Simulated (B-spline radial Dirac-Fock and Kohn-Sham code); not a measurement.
**Binding energies of Bk**

System: the Bk atom, [Rn] 5f8 7s2 7p1 (not the ground configuration); nuclear rms radius 5.8153 fm (A = 247).

Input file task.json (cfg lists n, l and occupation; rrms is the nuclear radius in fm):

```json
{"items": [{
  "Z": 97,
  "q": 0,
  "cfg": [[1, 0, 2], [2, 0, 2], [2, 1, 6], [3, 0, 2], [3, 1, 6], [3, 2, 10], [4, 0, 2], [4, 1, 6], [4, 2, 10], [4, 3, 14], [5, 0, 2], [5, 1, 6], [5, 2, 10], [5, 3, 8], [6, 0, 2], [6, 1, 6], [7, 0, 2], [7, 1, 1]],
  "A": 247,
  "rrms": 5.8153,
  "do": ["binding"]
}]}
```

Launch: `python xray_run.py task.json out`

Method: Dirac-Fock (average of configuration) total-energy differences with a finite nucleus, the Breit interaction including its frequency dependence, and self-energy and vacuum-polarisation corrections. Computed with an atomic code on a B-spline grid. The model has no electron correlation. Energies are counted from the vacuum level.

All terms are in eV, carry their sign (relaxation lowers the binding energy) and add up to the binding energy; ⟨r⟩ is the mean radius of the orbital in the initial state.

```tsv
subshell	−ε (Koopmans)	relaxation	Breit	QED	binding energy	⟨r⟩ (bohr)
K (1s)	132562.4	-112.22	-578.38	-309.86	131561.9	0.013
L1 (2s)	25474.4	-68.18	-73.81	-53.10	25279.3	0.052
L2 (2p1/2)	24585.6	-74.43	-122.30	-5.58	24383.3	0.042
L3 (2p3/2)	19584.1	-67.21	-62.39	-7.25	19447.3	0.053
M1 (3s)	6634.6	-40.08	-14.93	-12.46	6567.1	0.136
M2 (3p1/2)	6229.3	-41.84	-25.11	-1.69	6160.7	0.127
M3 (3p3/2)	5049.9	-37.84	-11.94	-1.98	4998.2	0.147
M4 (3d3/2)	4420.1	-41.78	-10.84	0.84	4368.3	0.126
M5 (3d5/2)	4190.0	-40.51	-7.17	0.28	4142.6	0.132
N1 (4s)	1795.5	-20.37	-3.52	-3.36	1768.2	0.293
N2 (4p1/2)	1608.4	-20.62	-6.05	-0.37	1581.4	0.291
N3 (4p3/2)	1289.0	-18.51	-2.44	-0.47	1267.6	0.328
N4 (4d3/2)	993.1	-18.91	-1.88	0.26	972.6	0.322
N5 (4d5/2)	935.2	-18.31	-0.98	0.12	916.0	0.333
N6 (4f5/2)	545.0	-19.41	-0.10	0.25	525.7	0.318
N7 (4f7/2)	529.4	-19.07	0.30	0.19	510.9	0.324
O1 (5s)	429.4	-9.62	-0.80	-0.85	418.1	0.606
O2 (5p1/2)	351.5	-9.30	-1.36	-0.06	340.8	0.627
O3 (5p3/2)	271.8	-8.09	-0.44	-0.08	263.2	0.703
O4 (5d3/2)	154.9	-7.21	-0.23	0.08	147.5	0.777
O5 (5d5/2)	142.6	-6.85	-0.05	0.05	135.8	0.804
O6,7 (5f)	17.67	-4.30	0.13	0.05	13.54	1.170
P1 (6s)	72.32	-2.96	-0.14	-0.16	69.06	1.336
P2 (6p1/2)	46.58	-2.72	-0.21	0.00	43.66	1.473
P3 (6p3/2)	32.46	-2.10	-0.04	0.00	30.32	1.719
Q1 (7s)	7.67	-0.38	-0.01	-0.01	7.28	3.787
Q2,3 (7p)	3.78	-0.10	0.00	0.00	3.68	5.737
```

For the deepest level, K (1s), the Breit terms make up -0.440 % of the binding energy, QED -0.236 % and orbital relaxation -0.085 %.

Spin-orbit splittings: 2p 4936.0 eV, 3p 1162.5 eV, 3d 225.7 eV, 4p 313.8 eV, 4d 56.60 eV, 4f 14.89 eV, 5p 77.64 eV, 5d 11.73 eV.
